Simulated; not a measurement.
Consider the substitution at a C–N bond: `CN1[SiH2]C1F` + `[NH2][Al]([OH])[SiH3]` → `C[O][Al]([NH2])[SiH3]` + `FC1N[SiH2]1`.

Computed with an electronic-structure code on PBE0-D4/def2-TZVP structures; ΔE is electronic, products minus reactants. CCSD(T)/CBS adds triple-zeta CCSD(T) − MP2 to the extrapolated MP2 energy (def2 sets, frozen cores). Functionals use def2-TZVPP. One conformer a species, not always the lowest.

```tsv
level	ΔE (kcal/mol)
PBE-D4	9.1
CCSD(T)/def2-TZVPP	8.9
MP2/CBS(def2)	10.7
CCSD/CBS(def2)	9.0
```

Question: What does CCSD(T)/CBS give? (An estimate is asked.)

Answer: the program gave: +9.3 kcal/mol. The listed levels differ from it by -0.2, -0.4, 1.4, -0.3 kcal/mol.

Largest T1 diagnostic among the species: 0.013.

In def2-TZVPP, CCSD(T) changes the Hartree–Fock value by +2.1 kcal/mol (the triples alone add +0.3 kcal/mol) and MP2 changes it by +3.5 kcal/mol.

CCSD(T)/CBS has its own doubt, a few kJ/mol and more with outer-core shells, so smaller differences from it don't rank the levels.

Wall times of runs on species here (8 to 13 atoms): PBE-D4/def2-TZVPP single point (4 runs), 2.5 to 3.8 s each; CCSD(T)/def2-TZVPP single point (4 runs), 60 s to 4.2 min each. They ran on 2 to 4 threads of Arm Neoverse V1. The hosts were shared, and the program was a development build.
